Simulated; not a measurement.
Gas-phase electronic energies from the program, PBE0-D4/def2-TZVP geometries. CBS: MP2 limit from def2 TZ/QZ plus the TZ coupled-cluster correction, frozen cores. This one scheme is used for every species. Functionals use def2-TZVPP. One conformer a species, not always the lowest.

Consider the ligand exchange at the Si–O bond: `BO[SiH](F)C=C` + CH₃OH → `C=C[SiH](F)OC` + `BO`.

`BO[SiH](F)C=C`:

```xyz
12

B    -2.153   -1.462    0.311
O    -1.025   -1.141   -0.355
Si   -0.281    0.289   -0.682
F    -0.430    0.502   -2.253
C     1.492    0.193   -0.213
C     2.020    1.083    0.623
H    -2.457   -2.619    0.381
H    -2.818   -0.597    0.818
H    -0.964    1.407    0.007
H     2.126   -0.598   -0.610
H     1.427    1.890    1.047
H     3.064    1.052    0.924
```

CH₃OH:

```xyz
6

C     0.157    0.318    0.030
O    -0.574   -0.714   -0.591
H     0.227    1.137   -0.687
H     1.176    0.009    0.294
H    -0.339    0.698    0.932
H    -0.647   -1.447    0.022
```

`C=C[SiH](F)OC`:

```xyz
13

C     0.679   -1.821   -0.423
C    -0.225   -1.484    0.493
Si   -0.276    0.196    1.267
F    -1.819    0.547    1.513
O     0.420    1.320    0.319
C    -0.017    1.699   -0.969
H     0.720   -2.814   -0.862
H     1.426   -1.113   -0.774
H    -0.946   -2.236    0.809
H     0.411    0.281    2.571
H    -0.884    2.362   -0.902
H     0.797    2.234   -1.460
H    -0.286    0.831   -1.580
```

`BO`:

```xyz
5

B     0.409    0.062   -0.078
O    -0.749   -0.626   -0.042
H     1.362   -0.510   -0.519
H     0.461    1.195    0.318
H    -1.483   -0.122    0.321
```

Question: Is it downhill or uphill in electronic energy at CCSD(T)/CBS, and by how much? (An estimate is asked.)

Answer: The calculation gave: Downhill: ΔE = -7.7 kJ/mol.

Question: What do these levels give: PBE-D4, PBE, CCSD/def2-TZVPP, CCSD(T)/def2-TZVPP, SCS-MP2/def2-QZVPP, HF/CBS(def2)? (An estimate is asked.)

Answer: The calculation gave: PBE-D4 -12.1, PBE -9.8, CCSD/def2-TZVPP -7.7, CCSD(T)/def2-TZVPP -9.3, SCS-MP2/def2-QZVPP -7.2, HF/CBS(def2) 1.1 kJ/mol.

Largest T1 diagnostic among the species: 0.014.

The D4 term adds −3.5 kJ/mol with B3LYP and −2.0 kJ/mol with PBE0; it sums over pairs of atoms, weighted by their polarisabilities, and B3LYP, whose exchange is more repulsive, gets the larger term. In def2-TZVPP, CCSD(T) changes the Hartree–Fock value by −9.2 kJ/mol (the triples alone add −1.6 kJ/mol) and MP2 changes it by −9.9 kJ/mol.

B3LYP here is the variant with VWN-RPA as its local correlation; programs differ in this.

Wall times of runs on species here (5 to 13 atoms): PBE-D4/def2-TZVPP single point (4 runs), 0.75 to 7 s each on 2 to 4 threads, plus one NVIDIA H100 GPU for one of the runs; PBE0-D4/def2-TZVPP single point (4 runs), 0.65 to 8.5 s each on 2 to 4 threads, plus one NVIDIA H100 GPU for one of the runs; CCSD(T)/def2-TZVPP single point (4 runs), 2.5 s to 4.6 min each on 2 to 4 threads, plus one NVIDIA H100 GPU for one of the runs; MP2/def2-QZVPP single point (2 runs), 9.5 to 28 s each on 2 to 4 threads, plus one NVIDIA H100 GPU for one of the runs; PBE0-D4/def2-TZVP vibrational analysis (2 runs), 13 to 29 s each on 2 threads; CCSD(T)/def2-QZVPP single point (2 runs), 37 to 87 s each on 2 threads. They ran on AMD EPYC 7R13 or Arm Neoverse V1 (where recorded). Some hosts and some GPUs were shared, and the program was a development build.
